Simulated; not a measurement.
Values are calculated unless marked as measured or tabulated.
Kinetic energies: the exact non-interacting value of the Kohn-Sham orbitals and orbital-free approximations, as 100 (|E| - |E exact|)/|E exact|, negative where the magnitude is too small. Species: Ca [Ar] 4s2; At2+ [Hg] 6p3; Ne3+ [He] 2s2 2p3; P [Ne] 3s2 3p3; Bi [Hg] 6p3. Level of theory: non-relativistic Kohn-Sham, r2SCAN, spin-polarised, spherical densities, point nucleus; meta-GGA in the generalised Kohn-Sham scheme (a radial shooting solver on a logarithmic mesh with Libxc functionals). Every spin shell is full or empty, so the densities are truly spherical. Functionals are evaluated on that one density, not self-consistently.

functional            Ca     At2+     Ne3+        P       Bi
exact (hartree)  676.858  21265.7  124.118  340.798  20095.4
Thomas-Fermi       -6.92    -4.51    -8.57    -7.34    -4.55
von Weizsacker    -43.30   -65.30   -24.35   -38.04   -65.02
TF + vW           +49.78   +30.19   +67.08   +54.62   +30.43
TF + vW/5          +4.42    +2.43    +6.56    +5.06    +2.45
APBEK              +0.23    +0.07    +0.26    +0.36    +0.06
revAPBEK           +0.54    +0.20    +0.83    +0.73    +0.20
Perdew 92          -0.61    -0.65    -0.14    -0.44    -0.65
Thakkar            -0.18    -0.78    +0.18    +0.04    -0.77
Pearson            -1.39    -0.80    -2.72    -1.57    -0.81
LKT               +27.98   +15.58   +41.48   +31.46   +15.71
PG1               +22.48   +12.14   +34.93   +25.55   +12.25
Ernzerhof          -0.10    -0.45    +1.18    +0.20    -0.46

Cost: 5 timed runs behind this took 0.15 to 0.48 s of wall time each (median 0.24 s), on one thread (processor not recorded).
